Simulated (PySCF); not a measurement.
benzonitrile (C₇H₅N), SMILES c1ccccc1C#N. Heavy atoms are numbered as in [N:1]#[C:2][c:3]1[cH:4][cH:5][cH:6][cH:7][cH:8]1. Hydrogens are named by the atom that carries them.

Geometry optimised at PBE0-D3(BJ)/def2-SVP.

Method: r2SCAN/def2-TZVP run with PySCF.

ESP charges are fitted to the potential on shells at 1.4 to 2.0 van der Waals radii. Atomic charges (e), one atom of each kind:

```tsv
atom	ESP fit	IAO	Mulliken	Löwdin	meta-Löwdin
N1	-0.44	-0.25	-0.06	0.07	-0.22
C2	0.30	0.14	-0.17	-0.15	0.10
C3	0.13	-0.04	[?]	-0.15	-0.02
C4 (CH)	-0.21	-0.13	[?]	-0.08	-0.10
C5 (CH)	-0.11	-0.14	-0.08	-0.13	-0.11
C6 (CH)	-0.12	-0.13	-0.11	-0.12	-0.10
H on C4	0.17	0.17	0.14	0.16	0.14
H on C5	0.14	0.16	[?]	0.15	0.13
H on C6	0.14	0.16	[?]	0.15	0.13
```

Problem. Complete the blanks. (An estimate is asked for; the answer gives what the named calculation found.)

Solution. 
- C3, Mulliken: 0.36
- C4 (CH), Mulliken: -0.25
- H on C5, Mulliken: 0.13
- H on C6, Mulliken: 0.13

Problem. Give the Mayer and Wiberg (Löwdin basis) orders of the bonds. (The exact figures need the calculation; the answer reports its results.)

Solution. 
```csv
bond,Mayer,Wiberg
N1–C2,2.98,3.26
C2–C3,0.93,1.25
C3–C4,1.33,1.44
C4–C5,1.45,1.59
C5–C6,1.39,1.57
C6–C7,1.39,1.57
C3–C8,1.33,1.44
C7–C8,1.45,1.59
```
